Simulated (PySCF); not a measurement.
# EPR parameters of [Fe(SH)4]-

Compound: [Fe(SH)4]- (charge -1 and sextet state).
Z-matrix (Å and degrees, PBE0-D3(BJ)/def2-SVP geometry), rows numbered from 1:
```
Fe
S   1  2.3126
H   2  1.3524  1   90.54
S   1  2.3055  2  107.05  3    41.95
H   4  1.3532  1   90.12  2    45.09
S   1  2.3079  2  112.30  3   -79.68
H   6  1.3520  1   89.48  2  -158.19
S   1  2.3092  2  111.33  3   161.95
H   8  1.3532  1   90.77  2    70.74
```

The hyperfine couplings belong to this conformer and change with its torsions.

The species is [Fe(SH)4]- (`[SH][Fe-]([SH])([SH])[SH]`) [sextet] (charge -1).

Level of theory: PySCF 2.14.0, UKS PBE0, IGLO-III on S, def2-TZVP with uncontracted s and p shells and three added tight s functions on Fe, pcH-1 on H, non-relativistic, mean-field spin-orbit, GIAO. Isolated species at its PBE0-D3(BJ)/def2-SVP geometry, gas phase. The geometry's basis has no diffuse functions, a weakness for an anion. No stability test was run, so a lower SCF solution isn't excluded.

```json
{"g1, g2, g3": "2.01865, 2.02155, 2.02161", "g_iso": "2.02060", "Form of g": "close to axial: the two nearest values differ by 2 % of g3 − g1", "⟨S²⟩": "8.7716 (exact 8.7500)", "D, E": "0.256, 0.007 cm⁻¹", "α and β electrons": "50, 45"}
```

Hyperfine couplings atom by atom, in 10⁻⁴ cm⁻¹; T1 to T3 are the principal values of the dipolar part (1 × 10⁻⁴ cm⁻¹ = 2.998 MHz):

| atom | isotope | a_iso | of which spin–orbit | T1 | T2 | T3 | Mulliken spin population |
| --- | --- | --- | --- | --- | --- | --- | --- |
| Fe1 | 57Fe | -5.5 | 0.2 | -0.1 | 0.1 | 0.1 | 4.00 |
| S2 | 33S | 1.8 | 0.0 | -1.5 | 0.6 | 0.9 | 0.24 |
| H3 | 1H | 0.7 | 0.0 | -1.3 | -0.8 | 2.1 | 0.00 |
| S4 | 33S | 1.9 | 0.1 | -1.6 | 0.7 | 0.9 | 0.25 |
| H5 | 1H | 0.6 | 0.0 | -1.3 | -0.8 | 2.1 | 0.00 |
| S6 | 33S | 1.8 | 0.1 | -1.6 | 0.7 | 1.0 | 0.25 |
| H7 | 1H | 0.7 | 0.0 | -1.3 | -0.8 | 2.1 | 0.00 |
| S8 | 33S | 1.9 | 0.1 | -1.6 | 0.6 | 1.0 | 0.25 |
| H9 | 1H | 0.6 | 0.0 | -1.3 | -0.8 | 2.1 | 0.00 |

The Mulliken spin populations are largest on Fe1 (+4.00), S4 (+0.25), S6 (+0.25) and S8 (+0.25). Five atoms exceed +0.15.

The 33S coupling of S2/S4/S6/S8 (mean 5.5 MHz) shows only in satellite lines or after enrichment, since that isotope makes up about 0.76 % of natural sulfur.

The 57Fe coupling of Fe1 (-16.5 MHz) shows only in satellite lines or after enrichment, since that isotope makes up about 2.1 % of natural iron.

Time: 11 min (grids of density and orbitals included); peak memory 1.4 GiB. Hardware: an Intel Xeon Platinum 8259CL at 2.50 GHz with one thread, no GPU, shared host with 32 logical CPUs at a one-minute load of 45.
